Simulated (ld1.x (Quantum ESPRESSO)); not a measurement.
Wu–Cohen RRKJ dataset for radium (Ra), scalar-relativistic all-electron reference.

ld1.x (Quantum ESPRESSO) 7.5 input, shortened:

```
&input
   title='Ra', zed=88., rel=1, dft='WC', iswitch=3,
   config='[Rn] 6d0 7s1.5 7p0.5'
 /
 &inputp
   pseudotype=2, tm=.false., rho0=0.02, lloc=-2, rcloc=1.80,
   nlcc=.false.
 /
3
6S  1  0   2.00   0.00  1.90  1.90  0.0
6P  2  1   6.00   0.00  2.90  2.90  0.0
6D  3  2   0.00   0.00  3.30  3.30  0.0
 &test
   configts(1)='6s2 6p6 6d0 7s1.5 7p0.5'
 /
```

Occupied shells without a wave of their own: 7p, 7s. They enter only through the test configuration that unscreens the potential.

(1) Estimate the cutoffs (Ry, on a coarse ladder) from which the occupation-weighted sum of valence levels, in a spherical-Bessel basis at the reference potential, stays within 10 and 1 mRy of its value at 400 Ry.

(2) Does the potential have ghost states?

(3) Which valence shell sets the plane-wave cutoff?

(4) Tests: 6s2 6p6 6d0 7s2 7p0; 6s2 6p6 6d0 7s1 7p0; 6s2 6p6 6d0 7s0 7p0; 6s2 6p6 6d0 7s0 7p2; 6s2 6p6 6d1 7s0 7p0; 6s2 6p6 6d1 7s1 7p0; 6s2 6p5 6d0 7s2 7p0. Which has the largest error in its energy relative to the reference configuration, and how large is it?

## Answers

(1) 45 Ry and 50 Ry.

(2) No extra level below or beside the all-electron valence levels (s, p, d, f tested).

(3) 6s: its level needs 50 Ry to come within 1 mRy, against 40 Ry for 7s.

(4) 6s2 6p6 6d0 7s0 7p0, with -277 meV (all-electron minus pseudo) on +14.29 eV.

Cost: the run behind this took 2 s of wall time on one thread (processor not recorded).
